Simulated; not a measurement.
A set of 12 reactions (redistribution), with CCSD(T)/CBS values in kJ/mol:

```csv
reaction,ΔE
`C[O][Ge][Cl]` + `[NH2][AlH][Br]` → `[Cl][Ge][Br]` + `C[O][AlH][NH2]`,9.3
`[NH2][In]([NH2])[Br]` + `S[Si]Cl` → `[NH2][In]([SH])[Br]` + `N[Si]Cl`,-90.7
`N[Si](F)([SiH3])S` + `OCS[SiH3]` → `F[SiH]([SiH3])S` + `NC(O)S[SiH3]`,107.4
`[SiH3]B(Cl)[SeH]` + `NB(O)O` → `OB([SiH3])Cl` + `NB(O)[SeH]`,10.1
`C[CH2][AlH][TeH]` + `[SiH3]I` → `[SiH3][TeH]` + `C[CH2][AlH][I]`,-9.4
`CB(N)Br` + `O[Si](Cl)(Cl)Cl` → `CB(Cl)Br` + `N[Si](O)(Cl)Cl`,67.4
`OC(F)(F)[SiH2]Cl` + `[CH3][AlH][NH][AlH2]` → `[CH3][AlH][NH][SiH2]Cl` + `O[C](F)(F)[AlH2]`,23.0
`C[SiH](O)[SiH](O)O` + `C=C[SiH](O)[GeH2][OH]` → `C=C[SiH](O)[SiH](O)O` + `C[SiH](O)[GeH2][OH]`,7.1
`C[SiH]1C=N1` + `CBCBr` → `BrC[SiH]1C=N1` + `CBC`,20.8
`N[PH][Zn][F]` + `[SiH3]S` → `[F][ZnH]` + `NPS[SiH3]`,-9.9
`O[SiH2][SiH2]O` + `C=C=C(O)[SiH3]` → `C=C=C(O)[SiH2]O` + `O[SiH2][SiH3]`,-15.2
`[NH2][In]([NH2])[Br]` + `CB1[SiH2]S1` → `[CH3][In]([NH2])[Br]` + `NB1[SiH2]S1`,-80.3
```

Isolated molecules relaxed with PBE0-D4/def2-TZVP; ΔE leaves out vibrations. CCSD(T)/CBS adds triple-zeta CCSD(T) − MP2 to the extrapolated MP2 energy (def2 sets, frozen cores). This one scheme is used for every species. Functionals use def2-TZVPP. B3LYP here is the variant with VWN-RPA as its local correlation; programs differ in this. def2 core potentials past Kr. For Br, Ge, I, In, Se, Te outer-core shells are correlated without core-valence functions, which leaves a few kJ/mol of doubt a bond. Scalar relativity is left out up to krypton. Each species was taken in one conformer, which may not be the lowest. Close contacts that the SMILES don't draw, and that count in the energies: Br···B 2.47 Å in `CBCBr`.

(1) Give the mean, mean absolute and largest difference (level minus CCSD(T)/CBS, kJ/mol) for: PBE-D4, PBE0-D4, B3LYP-D4, ωB97M-V, B2PLYP, r2SCAN, B3LYP, SCS-MP2/def2-TZVPP, CCSD/def2-TZVPP, CCSD(T)/def2-TZVPP, HF/def2-QZVPP, SCS-MP2/def2-QZVPP, MP2/CBS(def2), CCSD/CBS(def2). (An estimate is asked.)

The largest T1 diagnostic in the set is 0.018, for `[F][ZnH]` (customary mark 0.02).

CCSD(T)/CBS is a level of theory with its own doubt, and the functionals carry their triple-zeta basis error, so these figures describe this set and don't rank the functionals.

## Answers

(1) The program gave:
```
             level  mean  mean absolute  largest
            PBE-D4  -1.4            3.0     -7.9
           PBE0-D4  -2.0            2.5     -8.9
          B3LYP-D4  -2.8            3.3    -10.1
           ωB97M-V  -2.4            3.1     -8.1
            B2PLYP  -2.0            2.3     -6.4
            r2SCAN  -1.3            2.4     -6.8
             B3LYP  -3.0            4.6    -12.2
SCS-MP2/def2-TZVPP  -1.7            2.1     -7.7
   CCSD/def2-TZVPP  -1.9            2.1     -6.0
CCSD(T)/def2-TZVPP  -1.3            2.1     -4.5
     HF/def2-QZVPP  -5.1            6.6    -20.5
SCS-MP2/def2-QZVPP  -1.0            1.2     -4.7
     MP2/CBS(def2)   0.2            1.6     -5.3
    CCSD/CBS(def2)  -0.6            1.5     -3.4
```

Wall-clock times of runs on species here (3 to 15 atoms): PBE-D4/def2-TZVPP single point (47 runs), 0.35 to 7.5 s each on 2 to 4 threads, plus one NVIDIA H100 GPU for 4 of the runs; B3LYP-D4/def2-TZVPP single point (47 runs), 0.45 to 15 s each on 2 to 4 threads, plus one NVIDIA H100 GPU for 4 of the runs; wB97M-V/def2-TZVPP single point (47 runs), 1.2 to 31 s each on 2 to 4 threads, plus one NVIDIA H100 GPU for 4 of the runs; MP2/def2-QZVPP single point (39 runs), 4.6 to 68 s each on 2 to 4 threads, plus one NVIDIA H100 GPU for 4 of the runs; PBE0-D4/def2-TZVP relaxation (47 runs), 2.1 s to 5.7 min each on 2 to 4 threads, plus one NVIDIA H100 GPU for 5 of the runs; PBE0-D4/def2-TZVP vibrational analysis (30 runs), 4.3 s to 8.1 min each on 2 to 4 threads. They ran on various AMD EPYC, Arm Neoverse and Intel Xeon processors (where recorded). Some hosts and some GPUs were shared, so the times are rough. The program was a development build.
